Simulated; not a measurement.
A set of 12 reactions (isomerisation), with CCSD(T)/CBS values in kJ/mol:

```tsv
reaction	ΔE
`C[Se][BH][GeH3]` → `B[CH2][GeH2][SeH]`	-13.3
`OC([SiH3])[SiH3]` → `C[SiH](O)[SiH3]`	-212.5
`C/C(F)=C(/O)F` → `C=CC(O)(F)F`	-72.5
`N[SiH2]OCF` → `NC(O)(F)[SiH3]`	209.9
`[CH3][GeH]([NH2])[SiH3]` → `C[N]([SiH3])[GeH3]`	34.5
`N[SiH2]OCF` → `N[SiH](F)CO`	-87.7
`N[Si]1(F)[CH2][GeH2]1` → `N[C]1(F)[SiH2][GeH2]1`	351.4
`CNB[SiH2]C` → `CBN(C)[SiH3]`	-53.2
`N[CH2][Al]([OH])[SH]` → `C[O][Al]([NH2])[SH]`	-90.5
`C[SiH2]C(C)O` → `CO[SiH](C)C`	-151.2
`CS[SiH](F)F` → `F[SiH2]C(F)S`	316.5
`[CH3][GeH]([NH2])[SiH3]` → `N[CH2][GeH2][SiH3]`	90.8
```

Gas-phase electronic energies from the program, PBE0-D4/def2-TZVP geometries. CBS: MP2 limit from def2 TZ/QZ plus the TZ coupled-cluster correction, frozen cores. DFT in def2-TZVPP. B3LYP here is the variant with VWN-RPA as its local correlation; programs differ in this. For Ge, Se outer-core shells are correlated without core-valence functions, which leaves a few kJ/mol of doubt a bond. Scalar relativity is left out up to krypton. One conformer a species, not always the lowest.

Task: Give the mean, mean absolute and largest difference (level minus CCSD(T)/CBS, kJ/mol) for: r2SCAN-D4, B3LYP-D4, ωB97X-V, ωB97M-V, PBE, r2SCAN, B3LYP, HF/def2-TZVPP, MP2/def2-TZVPP, SCS-MP2/def2-TZVPP, CCSD(T)/def2-TZVPP, HF/CBS(def2), MP2/CBS(def2), CCSD/CBS(def2). (Best estimate.)

Result: Computed: 
```json
{"level": "r2SCAN-D4", "mean": "0.1", "mean absolute": "5.4", "largest": "-12.0"}
{"level": "B3LYP-D4", "mean": "-1.6", "mean absolute": "6.1", "largest": "-16.6"}
{"level": "ωB97X-V", "mean": "-2.3", "mean absolute": "6.6", "largest": "-17.0"}
{"level": "ωB97M-V", "mean": "-1.8", "mean absolute": "4.9", "largest": "-8.6"}
{"level": "PBE", "mean": "1.4", "mean absolute": "16.5", "largest": "-37.1"}
{"level": "r2SCAN", "mean": "0.2", "mean absolute": "5.5", "largest": "-11.9"}
{"level": "B3LYP", "mean": "-0.5", "mean absolute": "6.4", "largest": "-15.6"}
{"level": "HF/def2-TZVPP", "mean": "-3.9", "mean absolute": "13.7", "largest": "-25.4"}
{"level": "MP2/def2-TZVPP", "mean": "0.8", "mean absolute": "4.7", "largest": "11.7"}
{"level": "SCS-MP2/def2-TZVPP", "mean": "-0.5", "mean absolute": "5.2", "largest": "-9.2"}
{"level": "CCSD(T)/def2-TZVPP", "mean": "-0.4", "mean absolute": "2.3", "largest": "6.3"}
{"level": "HF/CBS(def2)", "mean": "-3.8", "mean absolute": "15.0", "largest": "26.5"}
{"level": "MP2/CBS(def2)", "mean": "1.2", "mean absolute": "6.1", "largest": "16.5"}
{"level": "CCSD/CBS(def2)", "mean": "-0.4", "mean absolute": "2.3", "largest": "4.8"}
```

The largest T1 diagnostic in the set is 0.013, for `C[Se][BH][GeH3]` (customary mark 0.02).

CCSD(T)/CBS is a level of theory with its own doubt, and the functionals carry their triple-zeta basis error, so these figures describe this set and don't rank the functionals.

Wall-clock times of runs on species here (9 to 15 atoms): PBE0-D4/def2-TZVPP single point (22 runs), 1.3 to 20 s each; B3LYP-D4/def2-TZVPP single point (22 runs), 2 to 22 s each; wB97X-V/def2-TZVPP single point (22 runs), 3.2 to 31 s each; wB97M-V/def2-TZVPP single point (22 runs), 4.3 to 39 s each; PBE0-D4/def2-TZVP relaxation (22 runs), 17 s to 3 min each; CCSD(T)/def2-TZVPP single point (22 runs), 55 s to 18 min each. They ran on 4 threads of various AMD EPYC, Arm Neoverse and Intel Xeon processors (where recorded). Some hosts were shared, so the times are rough. The program was a development build.
